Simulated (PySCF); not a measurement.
## Dipole polarisabilities along the noble gases

Calculated with PySCF 2.14 for the ground configurations, without spin-orbit coupling: coupled response for Hartree-Fock and DFT, finite fields for MP2 and CCSD(T), with He nothing; Ne 1s2; Ar [Ne]; Kr 3s2 3p6 3d10; Xe 4s2 4p6 4d10; Rn 5s2 5p6 5d10 frozen. Mean α in bohr³, C₆ of like pairs in atomic units.

| species | α UHF | α PBE | α PBE0 | α MP2 | α CCSD(T) | α recommended (Schwerdtfeger and Nagle) | C₆ UHF | C₆ PBE | C₆ PBE0 |
| --- | --- | --- | --- | --- | --- | --- | --- | --- | --- |
| He 1s2 (aug-cc-pVTZ with one added diffuse shell each of s, p, d type, non-relativistic) | 1.324 | 1.583 | 1.495 | 1.364 | 1.388 | 1.384 | 1.378 | 1.738 | 1.615 |
| Ne [Ne] (aug-cc-pVTZ with one added diffuse shell each of s, p, d, f type, non-relativistic) | 2.375 | 3.061 | 2.804 | 2.711 | 2.689 | 2.661 | 5.534 | 7.426 | 6.716 |
| Ar [Ar] (aug-cc-pV(T+d)Z with one added diffuse shell each of s, p, d, f type, non-relativistic) | 10.76 | 11.91 | 11.40 | 11.22 | 11.24 | 11.083 ± 0.007 | 62.15 | 69.91 | 66.47 |
| Kr [Kr] (aug-cc-pVTZ-PP with one added diffuse shell each of s, d, f type with ECP10MDF, ECP) | 16.42 | 18.25 | 17.44 | 17.04 | 17.12 | 16.78 ± 0.02 | 125.4 | 142.1 | 134.7 |
| Xe [Xe] (aug-cc-pVTZ-PP with one added diffuse shell each of d, f type with ECP28MDF, ECP) | 26.73 | 28.95 | 27.84 | 27.58 | 27.74 | 27.32 ± 0.2 | 278.3 | 305.5 | 291.9 |
| Rn [Rn] (aug-cc-pVTZ-PP with one added diffuse shell each of d, f type with ECP60MDF, ECP) | 32.79 | 35.73 | 34.29 | 33.99 | 34.20 | 35 ± 2 | 393.6 | 435.8 | 415.4 |

Hartree-Fock lacks correlation. PBE lies above the recommended values here, as self-interaction makes its density too diffuse. MP2 and CCSD(T) carry the error of the frozen core. All values carry a basis error.
